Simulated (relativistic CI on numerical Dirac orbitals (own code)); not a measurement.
# Sensitivity of the levels of Db85+ to α and to the nuclear radius

These numbers are calculated, not measured: Dirac-Coulomb-Breit CI, orbitals from a KLI potential per configuration, derivatives by finite differences, unscaled Slater integrals, QED left out (own radial code, finite nucleus).

Configuration list (outside the closed core [Ne]): 3s²3p⁶3d², 3s²3p⁵3d³, 3s3p⁶3d³, 3s²3p⁶3d4s, 3s²3p⁶3d4p, 3s²3p⁶4s². Double excitations out of closed p, d and f shells are left out; levels of such configurations are missing from the list, as are those of other unlisted configurations, and high levels can miss mixing partners.

With x = (α/α₀)² − 1 an excitation energy changes as ω = ω₀ + qx; K = 2q/ω₀ is the relative enhancement. Terms are leading LS components, so labels can repeat. The field-shift factor is F = δν/δ⟨r²⟩ for the transition from the lowest level.

Lowest level 3s²3p⁶3d² ³F2.

| Level | ω₀ (cm⁻¹) | q (cm⁻¹) | K | F (GHz/fm²) |
| --- | --- | --- | --- | --- |
| 3s²3p⁶3d² ³P0 | 329639 | 48290 | 0.293 | 15.4 |
| 3s²3p⁶3d² ³F3 | 3049645 | 3.236e+06 | 2.12 | 525 |
| 3s²3p⁶3d² ³P2 | 3182973 | 3.242e+06 | 2.04 | 523 |
| 3s²3p⁶3d² ¹G4 | 3219410 | 3.221e+06 | 2 | 529 |
| 3s²3p⁶3d² ³P1 | 3262598 | 3.272e+06 | 2.01 | 526 |
| 3s²3p⁵3d³ ³D°2 | 3573215 | 444800 | 0.249 | 414 |
| 3s²3p⁵3d³ ³P°1 | 3671709 | 473900 | 0.258 | 421 |
| 3s²3p⁵3d³ ³F°3 | 3692468 | 431000 | 0.233 | 417 |
| 3s²3p⁵3d³ ³P°0 | 3699377 | 469900 | 0.254 | 421 |
| 3s²3p⁶3d² ³F4 | 6197575 | 6.474e+06 | 2.09 | 1050 |
| 3s²3p⁶3d² ¹D2 | 6322136 | 6.499e+06 | 2.06 | 1050 |
| 3s²3p⁵3d³ ⁵F°3 | 6494293 | 3.66e+06 | 1.13 | 934 |
| 3s²3p⁵3d³ ⁵G°4 | 6559903 | 3.644e+06 | 1.11 | 935 |

At this charge energies of transitions that change n are usually good to better than 1 %, and those within a shell (Δn = 0) to a few per cent.
